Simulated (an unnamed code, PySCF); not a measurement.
B2(mu-H)2(H)4 (B2H6), SMILES B.B (of the two monomers; the molecule is their bridged dimer), neutral, multiplicity 1. Atoms are numbered in the order given.

```xyz
8

B      0.0000     0.0000     0.8791
B      0.0000     0.0000    -0.8791
H      0.9741     0.0000     0.0000
H      0.0000     1.0363     1.4565
H      0.0000    -1.0363     1.4565
H     -0.9741     0.0000     0.0000
H      0.0000     1.0363    -1.4565
H      0.0000    -1.0363    -1.4565
```

Coordinates come from a B3LYP-D3(BJ)/def2-TZVP optimisation. The isomer is the one that the SMILES or the coordinates give; other isomers of the formula were not compared.

Two levels are set side by side: PBE-D3(BJ)/def2-TZVP (unnamed code) and B3LYP-D3(BJ)/def2-TZVP (unnamed code). Each level has its own optimised geometry; the coordinates shown are those of the second. Frequencies come from the Hessian of PySCF at each geometry. Differences are taken from unrounded values.

| quantity | B3LYP-D3(BJ) |
|---|---|
| mean bond length (Å) | 1.306 |
| bond B1–B2 (Å) | 1.758 |
| bond B1–H3 (Å) | 1.312 |
| bond B1–H4 (Å) | 1.186 |
| bond B1–H5 (Å) | 1.186 |
| bond B1–H6 (Å) | 1.312 |
| bond B2–H3 (Å) | 1.312 |
| bond B2–H6 (Å) | 1.312 |
| bond B2–H7 (Å) | 1.186 |
| bond B2–H8 (Å) | 1.186 |
| highest harmonic wavenumber (cm⁻¹) | 2714 |
| mean harmonic wavenumber (cm⁻¹) | 1535 |
| zero-point energy (kcal/mol) | 39.49 |

### Question
What does PBE-D3(BJ) give, and how far is it from B3LYP-D3(BJ)? (An estimate is asked for; the answer gives what the named calculation found.)

### Answer

| quantity | PBE-D3(BJ) | PBE-D3(BJ) minus B3LYP-D3(BJ) |
|---|---|---|
| mean bond length (Å) | 1.314 | 0.008 |
| bond B1–B2 (Å) | 1.755 | -0.003 |
| bond B1–H3 (Å) | 1.320 | 0.008 |
| bond B1–H4 (Å) | 1.197 | 0.011 |
| bond B1–H5 (Å) | 1.197 | 0.011 |
| bond B1–H6 (Å) | 1.320 | 0.008 |
| bond B2–H3 (Å) | 1.320 | 0.008 |
| bond B2–H6 (Å) | 1.320 | 0.008 |
| bond B2–H7 (Å) | 1.197 | 0.011 |
| bond B2–H8 (Å) | 1.197 | 0.011 |
| highest harmonic wavenumber (cm⁻¹) | 2655 | -58 |
| mean harmonic wavenumber (cm⁻¹) | 1492 | -43 |
| zero-point energy (kcal/mol) | 38.38 | -1.11 |

GGA bonds tend to be longer and softer than those of functionals with exact exchange. Differences between two approximate levels are no errors against the true value.
